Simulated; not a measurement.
Species: Lr LVIII. Configuration: [Kr] 4d10. Calculated with a radial shooting solver on a logarithmic mesh with Libxc functionals: scalar-relativistic Kohn-Sham, LB94 model potential, spin-polarised, spherical densities, finite nucleus; Fermi nuclear charge, rms radius 5.95 fm (estimated from 0.836 A^(1/3) + 0.57 fm).

Radial electron density D(r) = 4 pi r^2 rho(r):

```
   r/bohr * D(r) (the largest magnitude, 210, reaches the edge; | marks zero)
 0.000784 |       *
0.0009966 |          *
 0.001267 |             *
 0.001611 |                 *
 0.002031 |                     *
 0.002582 |                          *
 0.003283 |                               *
  0.00414 |                                   *
 0.005263 |                                       *
  0.00669 |                                        *
 0.008505 |                                       *
  0.01073 |                                    *
  0.01363 |                                  *
  0.01733 |                                   *
  0.02186 |                                         *
  0.02779 |                                                  *
  0.03533 |                                                      *
  0.04491 |                                                  *
  0.05664 |                                            *
    0.072 |                                            *
  0.09153 |                                                  *
   0.1154 |                                              *
   0.1467 |                              *
   0.1865 |                     *
   0.2371 |                        *
   0.2991 |                    *
   0.3802 |        *
   0.4833 | *
   0.6095 *
   0.7748 *
```

D(r) has 4 maxima, at r = 0.00669, 0.0359, 0.0976, 0.247 bohr, and minima at 0.0143, 0.0639, 0.188 bohr, inside which lie 1.81, 10.82, 29.08 electrons.

The calculation behind this took 0.22 s of wall time on one thread (processor not recorded).
